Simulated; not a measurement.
Program: an electronic-structure code.

The input (input.yaml):

```yaml
accuracy: low
crystal:
  lattice:
    - [7.67918, 0.0, 0.0]
    - [3.83959, 6.650365, 0.0]
    - [0.0, 0.0, 19.418765]
  atoms:
    - { symbol: H, position: [0.1666667, 0.1666667, 0.0514966] }
    - { symbol: H, position: [0.6666667, 0.1666667, 0.0514966] }
    - { symbol: H, position: [0.1666667, 0.6666667, 0.0514966] }
    - { symbol: H, position: [0.6666667, 0.6666667, 0.0514966] }
    - { symbol: Si, position: [0.1666667, 0.1666667, 0.1287415] }
    - { symbol: Si, position: [0.6666667, 0.1666667, 0.1287415] }
    - { symbol: Si, position: [0.1666667, 0.6666667, 0.1287415] }
    - { symbol: Si, position: [0.6666667, 0.6666667, 0.1287415] }
    - { symbol: Si, position: [-0.1666667, 0.3333333, 0.1691021] }
    - { symbol: Si, position: [0.3333333, 0.3333333, 0.1691021] }
    - { symbol: Si, position: [-0.1666667, 0.8333333, 0.1691021] }
    - { symbol: Si, position: [0.3333333, 0.8333333, 0.1691021] }
    - { symbol: Si, position: [-0.1666667, 0.3333333, 0.2901838] }
    - { symbol: Si, position: [0.3333333, 0.3333333, 0.2901838] }
    - { symbol: Si, position: [-0.1666667, 0.8333333, 0.2901838] }
    - { symbol: Si, position: [0.3333333, 0.8333333, 0.2901838] }
    - { symbol: Si, position: [0.0, 0.0, 0.3305444] }
    - { symbol: Si, position: [0.5, 0.0, 0.3305444] }
    - { symbol: Si, position: [0.0, 0.5, 0.3305444] }
    - { symbol: Si, position: [0.5, 0.5, 0.3305444] }
    - { symbol: Si, position: [0.9025393, 0.6692288, 0.5515572] }
    - { symbol: Cl, position: [0.7070887, 0.9022456, 0.6158249] }
    - { symbol: Cl, position: [1.0979899, 0.4362121, 0.6158249] }
basis:
  ecutwfc: 420.0
kpoints:
  mp_grid: { grid: [2, 2, 1] }
hamiltonian:
  xc: pbesol
  pseudopotentials: { kind: paw, paw: { folder: soft_1 } }
scf:
  occupations: { method: fermi_dirac, width: 0.05 }
  lower_state_search: "off"
  max_iter: 63
md:
  timestep: 0.5
  n_steps: 25
  ensemble: nvt_langevin
  initial_velocities: zero
  seed: 598477
  initial_site_velocities:
    - { site: 20, velocity: [0.010992, 0.0, -0.0131] }
    - { site: 21, velocity: [0.010992, 0.0, -0.0131] }
    - { site: 22, velocity: [0.010992, 0.0, -0.0131] }
  constraints: [{ sites: [0, 1, 2, 3, 4, 5, 6, 7] }]
  temperature_schedule: [{ n_steps: 500, end_temperature: 100.0 }]
```

Run as:

```bash
$ dft run input.yaml --threads 1 --pin off --max-ram 3072MiB --backend cpu --events-out ev --progress --plain --runs-dir out
```

**Question.** What does the program answer?

**Answer.** The input was rejected before any iteration.

```
Error: 2 input errors — fix all and re-run
  1. invalid value for `md.temperature`: is required — the nvt_* ensembles, npt_langevin and the maxwell_boltzmann velocity draw need a target temperature in K
  2. invalid value for `md.initial_site_velocities`: a typed velocity only applies to ensemble: nve — a thermostat acts on every atom and takes it away within about 1/md.friction (nvt_langevin, npt_langevin) or a few md.nose_hoover.tau (nvt_nose_hoover); run nve, or drop the list
```

Cost: the PBEsol dynamics run behind this (23 atoms in its input) lasted 0.02 s of wall time on one thread of Intel Xeon Platinum 8488C (Sapphire Rapids). The host was shared, so the time is rough. The program was a development build.
